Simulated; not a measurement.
Starting geometry of a relaxation: [H3O4Si]− (intended: bonds 3 H–O, 4 O–Si), all coordinates scaled by 1.25.

```xyz
8

O     -1.7749     1.0809     0.7100
Si    -0.2170     0.1525     0.0574
O     -0.5927    -1.5055    -1.1851
O      1.1428     1.2626    -1.0997
O      1.0574    -0.6605     1.5246
H     -1.5469    -1.2852    -1.8624
H      1.5188     2.2036    -0.4781
H      0.4125    -1.2485     2.3333
```
Charge -1, spin multiplicity 1.

Question: What does the optimisation end at, by PBE0/def2-TZVPD, restricted as run?

Answer: After 12 energy evaluations the energy has fallen by 194.5 kcal/mol and the intended bonds are there. Against the start: Newly counted as bonds: O3–H6 (1.19 → 0.96 Å), O4–H7 (1.19 → 0.96 Å), O5–H8 (1.19 → 0.96 Å). The end point (C3): minimum.

Final geometry:
```xyz
8

O     -1.2942     0.8432     0.5710
Si    -0.0699     0.0455     0.0309
O     -0.4363    -1.1557    -1.0918
O      1.0949     0.9702    -0.7602
O      0.8205    -0.7783     1.1998
H     -1.3203    -0.9734    -1.4152
H      0.9376     1.8838    -0.5156
H      0.2677    -0.8354     1.9811
```

Bonds are judged by distance (1.2 times the sum of covalent radii, 1.32 for bridging hydrogen, 1.5 where pieces are held stiffly; atoms across a flat four-ring of two O, N, S or halogen bridges, and doubly bridged s-block atoms, are not joined).

The first relaxation and Hessian took around 4 core-minutes (rough).
